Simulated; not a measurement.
Reactions of C$_{5}$H$_{8}$O, SMILES `C=C(C=O)CC`.

Computed with an electronic-structure code on PBE0-D4/def2-TZVP structures; ΔE is electronic, products minus reactants. CBS: MP2 limit from def2 TZ/QZ plus the TZ coupled-cluster correction, frozen cores. This one scheme is used for every species. DFT in def2-TZVPP. For Se outer-core shells are correlated without core-valence functions, which leaves a few kJ/mol of doubt a bond. Scalar relativity is left out up to krypton. Each species was taken in one conformer, which may not be the lowest.

```
                                               reaction  CCSD(T)/CBS(def2) (eV)
       `C=C(C=O)CC` + `P[SeH]` → `C[Se]P` + `C=C(C)C=O`                    0.00
              `C=C(C=O)CC` + `OCO` → `O=COCO` + `C=CCC`                   -0.25
      `C=C(C=O)CC` + `N[SiH3]` → `O=CN[SiH3]` + `C=CCC`                   -0.31
`C=C(C=O)CC` + `NC(O)(O)F` → `COC(N)(O)F` + `C=C(C)C=O`                       ?
```

Problem. Fill in the missing values. (An estimate is asked.)

Solution. The calculation gave: `C=C(C=O)CC` + `NC(O)(O)F` → `COC(N)(O)F` + `C=C(C)C=O`: +0.48 eV.

Largest T1 diagnostic: 0.015, for `O=CN[SiH3]`.

Wall times of runs on species here (5 to 14 atoms): PBE0-D4/def2-TZVPP single point (11 runs), 0.6 to 6 s each; PBE0-D4/def2-TZVP vibrational analysis (9 runs), 15 s to 4.2 min each. They ran on 2 to 4 threads of various AMD EPYC, Arm Neoverse and Intel Xeon processors (where recorded). Some hosts were shared, so the times are rough. The program was a development build.
